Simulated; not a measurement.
Reactions of CH9GaSi2 (`[SiH3][CH]([SiH3])[GaH2]`).

Calculated with an electronic-structure code (gas phase, PBE0-D4/def2-TZVP geometries, no zero-point term in ΔE). CCSD(T)/CBS is the MP2 limit (def2-TZVPP, def2-QZVPP) plus CCSD(T) − MP2 in def2-TZVPP, frozen cores. This one scheme is used for every species, atoms too. For atomizations the MP2-based limit and the directly extrapolated one differ by several kJ/mol either way, and by 10 to 25 for some Ge, Se and Sn compounds, so smaller differences from it don't rank the levels. DFT in def2-TZVPP. B3LYP here is the variant with VWN-RPA as its local correlation; programs differ in this. No spin–orbit coupling; open shells (•) take unrestricted orbitals. Spin–orbit coupling would lower the free atoms: a little for C, Si; clearly for Ga. def2 core potentials past Kr. Bonds to Ga, Mg, Sn are less sure, by a few kJ/mol each and by 10 to 20 or more in all where they break to atoms, as the def2 sets lack core-valence functions. Scalar relativity is left out up to krypton. One conformer a species, not always the lowest.

| reaction | CCSD(T)/CBS(def2) (kJ/mol) |
| --- | --- |
| `[SiH3][CH]([SiH3])[GaH2]` + `SS` → `[SiH3]C([SiH3])SS` + `[GaH3]` | 64 |
| `[SiH3][CH]([SiH3])[GaH2]` + `BOCO` → `BOCO[SiH3]` + `[SiH3][CH2][GaH2]` | ? |
| `[SiH3][CH]([SiH3])[GaH2]` + `[NH2][Mg][OH]` → `[NH2][Mg][O][SiH3]` + `[SiH3][CH2][GaH2]` | -107 |
| `[SiH3][CH]([SiH3])[GaH2]` + `BB` → `BB[SiH3]` + `[SiH3][CH2][GaH2]` | 21 |
| `[SiH3][CH]([SiH3])[GaH2]` + `[NH2][SnH2][OH]` → `[OH][SnH2][NH][SiH3]` + `[SiH3][CH2][GaH2]` | -47 |
| `[SiH3][CH]([SiH3])[GaH2]` + `N[SiH](F)Cl` → `F[SiH](Cl)N[SiH3]` + `[SiH3][CH2][GaH2]` | -36 |
| `[SiH3][CH]([SiH3])[GaH2]` + H₂ → `[SiH3][CH2][GaH2]` + SiH₄ | ? |
| `[SiH3][CH]([SiH3])[GaH2]` + `F[SiH2]N[SiH3]` → `F[SiH2]N([SiH3])[SiH3]` + `[SiH3][CH2][GaH2]` | -36 |
| `[SiH3][CH]([SiH3])[GaH2]` + H₂S → `[SiH3]C([SiH3])S` + `[GaH3]` | ? |
| `[SiH3][CH]([SiH3])[GaH2]` → C• + Ga• + 9 H• + 2 Si• | 3898 |

(1) Fill in the missing values. (Best estimate.)

Largest T1 diagnostic: 0.015, for `BB[SiH3]`.

Results:

(1) Computed: `[SiH3][CH]([SiH3])[GaH2]` + `BOCO` → `BOCO[SiH3]` + `[SiH3][CH2][GaH2]`: -64.3 kJ/mol; `[SiH3][CH]([SiH3])[GaH2]` + H₂ → `[SiH3][CH2][GaH2]` + SiH₄: -1.8 kJ/mol; `[SiH3][CH]([SiH3])[GaH2]` + H₂S → `[SiH3]C([SiH3])S` + `[GaH3]`: +81.7 kJ/mol.

Wall-clock times of runs on species here (2 to 13 atoms): PBE0-D4/def2-TZVPP single point (21 runs), 0.05 to 6 s each on 2 to 4 threads; MP2/def2-QZVPP single point (15 runs), 2.5 to 51 s each on 2 to 4 threads; PBE0-D4/def2-TZVP relaxation (21 runs), 0.15 s to 2.8 min each on 2 to 4 threads, plus one NVIDIA H100 GPU for one of the runs; PBE0-D4/def2-TZVP vibrational analysis (19 runs), 0.15 s to 4.7 min each on 2 to 4 threads, plus one NVIDIA H100 GPU for one of the runs. They ran on various AMD EPYC, Arm Neoverse and Intel Xeon processors (where recorded). Some hosts and some GPUs were shared, so the times are rough. The program was a development build.
